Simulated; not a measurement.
Input: A basis named .json is the Basis Set Exchange file of that set.

Input:
```yaml
crystal:
  periodic: [false, false, false]
  atoms:
    - {symbol: B, position_ang: [-0.80953461, 0.63653466, -1.11672204]}
    - {symbol: O, position_ang: [-0.53337405, 1.96334539, -0.84866230]}
    - {symbol: H, position_ang: [0.05058248, 2.10885329, -0.08732984]}
    - {symbol: Se, position_ang: [0.21466719, -0.62660416, 0.32960015]}
    - {symbol: H, position_ang: [0.96539856, 0.30625160, 1.25383317]}
basis:
  gaussian:
    orbitals: aug-cc-pVQZ
    fitting: {mean_field: def2-universal-jkfit, correlation: aug-cc-pVQZ-RIFIT.json}
total_charge: -1
magnetization: {spin_polarized: false}
correlation: {method: mp2, electrons: outside_noble_gas}
```

Problem. Which total energy does the run end on?

Solution. -2501.20453 Eh (RI-MP2/aug-cc-pVQZ). The basis has 345 functions.
